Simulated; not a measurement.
Problem. The mean radii <r> (bohr) of the occupied orbitals of an atom or ion are listed with their occupations. Method: non-relativistic Kohn-Sham, PBE, spin-polarised, spherical densities, point nucleus; computed with a radial shooting solver on a logarithmic mesh with Libxc functionals.

orbital  occ.      <r>
1s          2  0.01719
2s          2  0.07198
2p          6  0.06073
3s          2   0.1769
3p          6   0.1676
3d         10   0.1453
4s          2   0.3435
4p          6   0.3385

Name the element and its charge. Open shells, if any, are filled with parallel spins first.

Solution. Z = 88, radium, charge +52: Ra52+ in [Kr]. The 1s radius gives Z: for a bare nucleus <r> = 1.5/Z, 0.01705 bohr for Z = 88, and screening makes it slightly larger (0.01719 here). The occupations add up to 36, and the charge is Z minus that.

The calculation behind this needed 0.14 s (wall time) on one thread (processor not recorded).
